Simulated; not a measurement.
Values are calculated unless marked as measured or tabulated.
Task: The mean radii <r> (bohr) of the occupied orbitals of an atom or ion are listed with their occupations. Level of theory: Dirac Kohn-Sham, PW91, spin-unpolarised, spherical densities, point nucleus (a radial shooting solver on a logarithmic mesh with Libxc functionals).

| orbital | occ. | <r> |
|---|---|---|
| 1s1/2 | 2 | 0.01100 |
| 2s1/2 | 2 | 0.04529 |
| 2p1/2 | 2 | 0.03589 |
| 2p3/2 | 4 | 0.04810 |
| 3s1/2 | 2 | 0.1191 |
| 3p1/2 | 2 | 0.1110 |
| 3p3/2 | 4 | 0.1328 |
| 3d3/2 | 4 | 0.1136 |
| 3d5/2 | 6 | 0.1197 |
| 4s1/2 | 2 | 0.2564 |
| 4p1/2 | 2 | 0.2530 |
| 4p3/2 | 4 | 0.2937 |
| 4d3/2 | 4 | 0.2862 |
| 4d5/2 | 6 | 0.2974 |
| 4f5/2 | 6 | 0.2782 |
| 4f7/2 | 8 | 0.2835 |
| 5s1/2 | 2 | 0.5150 |
| 5p1/2 | 2 | 0.5282 |
| 5p3/2 | 4 | 0.6120 |
| 5d3/2 | 4 | 0.6599 |
| 5d5/2 | 6 | 0.6872 |
| 6s1/2 | 2 | 1.106 |
| 6p1/2 | 2 | 1.209 |
| 6p3/2 | 4 | 1.450 |
| 5f5/2 | 6 | 0.8819 |
| 5f7/2 | 8 | 0.9065 |
| 6d3/2 | 0.4 | 1.911 |
| 6d5/2 | 0.6 | 2.002 |

Name the element and its charge. Open shells, if any, are shared by 2j + 1.

Result: Z = 105, dubnium, charge +4: Db4+ in [Rn] 5f14 6d1. The 1s radius gives Z: for a bare nucleus <r> = (2 gamma + 1)/(2Z) with gamma = sqrt(1 - (Z/c)^2), 0.01088 bohr for Z = 105, and screening makes it slightly larger (0.01100 here). The occupations add up to 101, and the charge is Z minus that.

The run behind this needed 0.22 s (wall time) on one thread (processor not recorded).
